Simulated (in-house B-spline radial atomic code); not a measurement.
Settings and results of a run for Mt II (Mt+). Computed with a radial B-spline atomic code at the basis-set limit: scalar-relativistic (X2C) LDA exchange-only, spin-polarised, spherical fractional occupations, Fermi nucleus of rms radius 6.01962 fm.

Command:
```bash
python run_scf.py task.json out
```
Settings (nuclear radius in fm, mass in u):
```
Z                109
configuration    [Rn] 5f14 6d6 7s2
hamiltonian      x2c
method           lda,
spin_polarised   True
nucleus          fermi
rms_radius       6.01962
atomic_mass      277.15353
speed_of_light   137.035999084
```

Output (hartree, bohr):
```
 radial grid: 80 intervals, B-splines of order 8, outer radius 60 bohr

 iter        energy (Eh)    residual
    1      -43642.360825    2.88e+00
    2      -43647.559394    3.82e-01
    3      -43648.474235    1.15e-01
    4      -43648.525364    4.85e-02
    5      -43648.528406    1.27e-02
    6      -43648.528977    5.65e-03
    7      -43648.529809    1.32e-03
    8      -43648.529875    1.37e-04
    9      -43648.529876    1.42e-05
   10      -43648.529876    4.72e-07

 total energy                    -43648.52988
 kinetic                           60498.5176
 electron-nucleus                -119286.3122
 Hartree                           15781.2108
 exchange-correlation               -641.9461

 orbital      occ     eigenvalue          <r>       <r^2>       <1/r>       r_max
 1s up      1.000     -6513.0952   0.00929854 0.000130674      215.01    0.004526
 1s down    1.000     -6513.0953   0.00929854 0.000130674      215.01    0.004526
 2s up      1.000     -1307.0699    0.0421475  0.00218603     53.4082     0.03594
 2s down    1.000     -1307.0655    0.0421474  0.00218602     53.4083     0.03594
 2p up      3.000     -1017.8643    0.0418904  0.00217969     31.5544     0.03185
 2p down    3.000     -1017.8603    0.0418903  0.00217969     31.5544     0.03185
 3s up      1.000      -347.6945     0.112066   0.0145634     18.0129      0.1045
 3s down    1.000      -347.6925     0.112066   0.0145633     18.0129      0.1045
 3p up      3.000      -269.9624     0.119863   0.0168184     12.3573      0.1109
 3p down    3.000      -269.9604     0.119863   0.0168183     12.3573      0.1109
 3d up      5.000      -213.5142     0.111855   0.0146215     10.7098     0.09233
 3d down    5.000      -213.5111     0.111855   0.0146215     10.7097     0.09233
 4s up      1.000       -97.7483      0.24089   0.0657615     7.44123      0.2319
 4s down    1.000       -97.7445      0.24089   0.0657613     7.44117      0.2319
 4p up      3.000       -72.4042      0.26613   0.0806403     5.53737      0.2551
 4p down    3.000       -72.4006     0.266127   0.0806384     5.53738      0.2551
 4d up      5.000       -51.2591       0.2772   0.0883861     4.81628      0.2597
 4d down    5.000       -51.2549     0.277196   0.0883825     4.81633      0.2597
 5s up      1.000       -24.7200     0.479153    0.257118     3.34779      0.4638
 5s down    1.000       -24.7118     0.479159    0.257123     3.34778      0.4638
 5p up      3.000       -16.2717      0.54717    0.336408     2.59084      0.5238
 5p down    3.000       -16.2639     0.547146    0.336358     2.59081      0.5238
 4f up      7.000       -32.1401     0.264388   0.0806945     4.43426       0.219
 4f down    7.000       -32.1362      0.26438   0.0806886     4.43437       0.219
 5d up      5.000        -8.7606     0.626395    0.445031     2.15293      0.5822
 5d down    5.000        -8.7516      0.62603    0.444393     2.15379      0.5822
 6s up      1.000        -4.4297      1.00418      1.1244      1.4189      0.9357
 6s down    1.000        -4.3871     0.999298     1.11319      1.4278      0.9335
 6p up      3.000        -2.2611      1.25013     1.75266      1.0566       1.128
 6p down    3.000        -2.1872      1.24084     1.72743     1.06696       1.122
 5f up      7.000        -2.1515     0.779553    0.713032     1.67444      0.6565
 5f down    7.000        -2.1311      0.77505    0.703428     1.68182       0.656
 6d up      5.000        -0.5578      1.87857     4.08364    0.684373       1.529
 6d down    1.000        -0.4620      1.91901     4.31481    0.676862       1.519
 7s up      1.000        -0.5981      2.51396     7.08878    0.512975       2.208
 7s down    1.000        -0.5199      2.61139     7.68787    0.492046       2.248
```


One-electron X2C: radii and densities carry no picture-change correction, so inner-shell <1/r> comes out high (for 1s by about 2 % at Z = 33, 5 % at 54, 10 % at 75, 30 % at 118) and <r> low.

Cost: the run behind this took 0.31 s on one thread (processor not recorded).
